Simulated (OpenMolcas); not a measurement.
Pa⁺.

- Program: OpenMolcas 26.06
- Basis: ANO-RCC-VQZP [10s9p7d5f3g2h]
- Scalar Hamiltonian: DKH2, point nucleus
- Active space: 2 electrons in 7 orbitals (5f)
- State averaging: 2S+1 = 3 even, 21 roots; 2S+1 = 1 even, 28 roots (27 in the spin-orbit step)
- Spin-orbit coupling: RASSI with atomic mean-field integrals over the reference wave functions, term energies averaged over their components

Two sets of levels on these reference wave functions, in cm⁻¹ above 5f² 7s² ³H₄: one from CASSCF and one from SS-CASPT2, IPEA 0.25 Eh, imaginary shift 0.1 Eh (closed shells correlated: 6s 6p 7s).

| Level | Set 1 | Set 2 |
| --- | --- | --- |
| 5f² 7s² ³H₄ | 0.0 | 0.0 |
| 5f² 7s² ³H₅ | 4810 | 4960 |
| 5f² 7s² ³F₂ | 5330 | 3270 |
| 5f² 7s² ³F₃ | 8780 | 7010 |
| 5f² 7s² ³H₆ | 9280 | 9320 |
| 5f² 7s² ¹D₂ [58 %] | 18990 | 13950 |
| 5f² 7s² ³P₀ | 22550 | 16050 |
| 5f² 7s² ¹I₆ | 22890 | 19140 |
| 5f² 7s² ³P₁ | 23340 | 16840 |
| 5f² 7s² ³P₂ [67 %] | 26690 | 20680 |

Q: Which set is which?

A: Set 2 is SS-CASPT2. Its levels of the other terms of 5f² 7s² lie at 0.61 to 0.84 of the other set's values, as expected, since terms of lower spin or lower L gain more correlation energy than the Hund ground term.

CASPT2 does not keep the components of a term degenerate, so their means are used; among the terms shown or strongly mixed into the levels shown the widest spread is 1900 cm-1 (5f² 7s² ¹I, SS-CASPT2). Some high roots are left out of the spin-orbit mixing, which shifts the levels that they would mix with. With the s shell closed, the reference lacks s² → p² mixing. Without dynamic correlation excited terms often stand tens of per cent too high (terms of higher spin than the ground term too low), and those without a measured partner can miss by more than the paired ones (holds for CASSCF). The CASPT2 spread within a term exceeds the gap to the next term for 5f² 7s² ³P and 5f² 7s² ¹I, so the order of their levels is uncertain (holds for SS-CASPT2). Levels of configurations outside the active space are missing. Levels that lie high or do not pair safely by name in every column are left out.

A share in square brackets marks a mixed level and gives the weight of the term that names it, the lowest over the columns.

Cost: of two timed runs behind this, the shorter took 28 s of wall time and the longer 1.9 min, on one thread of Intel Xeon Platinum 8488C (Sapphire Rapids). Launch command: `OMP_NUM_THREADS=1 MOLCAS_MEM=2252 MOLCAS_PROJECT=a pymolcas a.inp > a.log`. The hosts were shared with other jobs, which can slow a run.
